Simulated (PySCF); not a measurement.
Dipole response of Rn (radon, neutral)

[Xe] 4f14 5d10 6s2 6p5 7s1, high-spin 3P determinant (an excited configuration). Computed with PySCF 2.14 in aug-cc-pVQZ-PP with ECP60MDF, with scalar relativity through the core potential. Coupled (time-dependent) response in atomic units; α is the mean over directions.

| method | mean α (bohr³) | α xx, yy, zz | C₆ (like pair) | S(−4) |
| --- | --- | --- | --- | --- |
| r2SCAN0 | 319.4 | 373.7, 292.3, 292.3 | 5191 | 86450 |
| M06-L | 326.3 | 336.5, 321.2, 321.2 | 5469 | 87490 |

S(−4) is the Cauchy moment in α(ω) = α(0) + S(−4) ω² + …

Spin-orbit coupling is absent.

α(iu) at r2SCAN0:

| u (hartree) | α(iu) (bohr³) |
| --- | --- |
| 0 | 319.4 |
| 0.0500 | 194.5 |
| 0.100 | 98.28 |
| 0.200 | 43.75 |
| 0.300 | 28.58 |
| 0.500 | 16.96 |
| 0.750 | 10.70 |
| 1.00 | 7.446 |
| 1.50 | 4.314 |
| 2.00 | 2.889 |
| 3.00 | 1.611 |
| 5.00 | 0.7276 |

A single London oscillator, α(iu) = α/(1 + u²/ω²), gives C₆ = (3/4) ω α². Matching the computed C₆ needs ω = 4 × 5191 / (3 × 319.4²) = 0.0678 hartree.

The components differ because the open shell of this determinant is not spherical; for a pure term their mean is the scalar polarisability.

Energies and moments cover only the electrons outside the core potential. Spin-orbit coupling, absent here, splits the open shell strongly. The outer electron is Rydberg-like, and this basis confines it to a smaller radius and binds it less than a complete one would.
